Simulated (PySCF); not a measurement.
C₇H₁₁FSi.
Numbering: `[CH3:1][CH2:2][Si@H:3]1[CH:4]=[CH:5][CH:6]=[C:7]1[CH2:8][F:9]` (hydrogens: H10, H11, H12 on C1; H13, H14 on C2; H15 on Si3; H16 on C4; H17 on C5; H18 on C6; H19, H20 on C8)

Method: PBE0-D3(BJ)/def2-SVP geometry optimisation, gas phase in PySCF 2.14.0; density fitting, grid level 1; the optimiser is geomeTRIC in internal coordinates, started from a GFN2-xTB structure with every atom displaced at random (about 0.01 Å).

Step 1: E = -18007.7931 eV
```
atom  x, y, z in Å  |  force x, y, z in eV/Å
C1      2.9856   -0.1010   -0.1402   -0.087  -0.209   0.081
C2      1.6482    0.5436    0.2093   -0.249  -0.061   0.008
Si3     0.1364   -0.1957   -0.6636    0.384  -0.031  -0.109
C4     -0.2381   -1.9369   -0.0710    0.558  -0.083   0.321
C5     -1.3982   -1.8649    0.6075   -0.657  -0.451  -0.276
C6     -2.1374   -0.5867    0.5594   -0.130   0.047   0.099
C7     -1.5354    0.4478   -0.0643    0.187   0.006   0.070
C8     -2.0563    1.8343   -0.1897    0.253   0.007  -0.228
F9     -1.0796    2.6640   -0.7147   -0.115  -0.099   0.029
H10     3.7902    0.3665    0.4429    0.148   0.005   0.018
H11     2.9972   -1.1838    0.0984   -0.009   0.226  -0.096
H12     3.2426    0.0161   -1.2049   -0.049  -0.037  -0.003
H13     1.6651    1.6215   -0.0184   -0.036   0.050   0.007
H14     1.4564    0.4554    1.2915   -0.002   0.049   0.041
H15     0.3665   -0.0847   -2.1364   -0.150   0.006  -0.060
H16     0.3849   -2.8449   -0.0514   -0.207   0.240  -0.130
H17    -1.8657   -2.7324    1.1045    0.174   0.233   0.033
H18    -3.1358   -0.5200    1.0160    0.110   0.004   0.043
H19    -2.9362    1.8830   -0.8558   -0.003   0.008  -0.001
H20    -2.3386    2.2362    0.7926   -0.120   0.090   0.153
```

Step 2: E = -18007.8373 eV
```
atom  x, y, z in Å  |  force x, y, z in eV/Å
C1      2.9741   -0.0792   -0.1382    0.008   0.006   0.046
C2      1.6339    0.5573    0.2164   -0.056   0.025   0.041
Si3     0.1506   -0.2104   -0.6587    0.108  -0.069  -0.016
C4     -0.2364   -1.9423   -0.0499    0.055  -0.120   0.180
C5     -1.4363   -1.8954    0.5708    0.043   0.075  -0.086
C6     -2.1386   -0.5937    0.5661   -0.012   0.002  -0.106
C7     -1.5116    0.4333   -0.0496   -0.084   0.049   0.089
C8     -2.0165    1.8249   -0.1857    0.083   0.031  -0.017
F9     -1.0305    2.6388   -0.7104   -0.020  -0.016   0.028
H10     3.7981    0.3900    0.4228    0.011  -0.007  -0.020
H11     2.9914   -1.1551    0.1006   -0.006   0.016  -0.019
H12     3.2063    0.0268   -1.2094   -0.007  -0.017  -0.016
H13     1.6317    1.6347   -0.0216   -0.009  -0.002   0.004
H14     1.4434    0.4809    1.3008   -0.009   0.013  -0.009
H15     0.3459   -0.1014   -2.1388   -0.079  -0.029   0.001
H16     0.3737   -2.8493   -0.0461   -0.043   0.003  -0.086
H17    -1.8990   -2.7533    1.0744    0.036   0.025  -0.019
H18    -3.1246   -0.5080    1.0403    0.018   0.012   0.020
H19    -2.8871    1.8756   -0.8640   -0.012  -0.007   0.003
H20    -2.3172    2.2431    0.7917   -0.025   0.010  -0.017
```

Problem. Estimate the geometry and energy of step 3. (The exact step hangs on the optimiser's Hessian estimate; all steps are aligned on step 2, rigid shifts and turns removed.)

Solution. E = -18007.8429 eV, largest force 0.252 eV/Å
```
atom  x, y, z in Å  |  force x, y, z in eV/Å
C1      2.9673   -0.0636   -0.1384    0.020   0.055   0.010
C2      1.6231    0.5634    0.2198    0.033   0.048  -0.001
Si3     0.1538   -0.2305   -0.6476    0.077  -0.030   0.001
C4     -0.2251   -1.9639   -0.0339   -0.087   0.236  -0.019
C5     -1.4392   -1.8974    0.5545   -0.028  -0.104   0.142
C6     -2.1428   -0.5962    0.5594    0.123  -0.023  -0.090
C7     -1.5038    0.4316   -0.0394   -0.045   0.047  -0.013
C8     -1.9934    1.8285   -0.1795    0.026   0.011   0.029
F9     -0.9925    2.6353   -0.6831    0.001   0.006   0.010
H10     3.7990    0.4158    0.4034   -0.022  -0.001  -0.013
H11     2.9942   -1.1355    0.1088    0.000  -0.045   0.014
H12     3.1827    0.0289   -1.2146    0.004  -0.004  -0.007
H13     1.6051    1.6380   -0.0304    0.001  -0.009   0.002
H14     1.4355    0.4990    1.3053   -0.007  -0.011  -0.010
H15     0.3203   -0.1319   -2.1314   -0.024  -0.016  -0.004
H16     0.3684   -2.8791   -0.0478   -0.018  -0.039  -0.021
H17    -1.9091   -2.7517    1.0519   -0.053  -0.072   0.002
H18    -3.1262   -0.5093    1.0370   -0.007  -0.021   0.006
H19    -2.8516    1.8856   -0.8734    0.002  -0.007  -0.008
H20    -2.3143    2.2504    0.7910    0.003  -0.021  -0.029
```

The energy changes by -0.0055 eV. The first-order estimate −F·Δx gives -0.0163 eV and the mean of the old and new forces, exact on a quadratic surface, -0.0060 eV. The step makes an angle of 68° with the force vector and moves no atom by more than 0.047 Å.

The cost below is that of the whole optimisation. Hardware: one thread of an Arm Neoverse N1, no GPU, shared host. Cost: 7.1 min of wall time, 0.78 GiB resident at most.
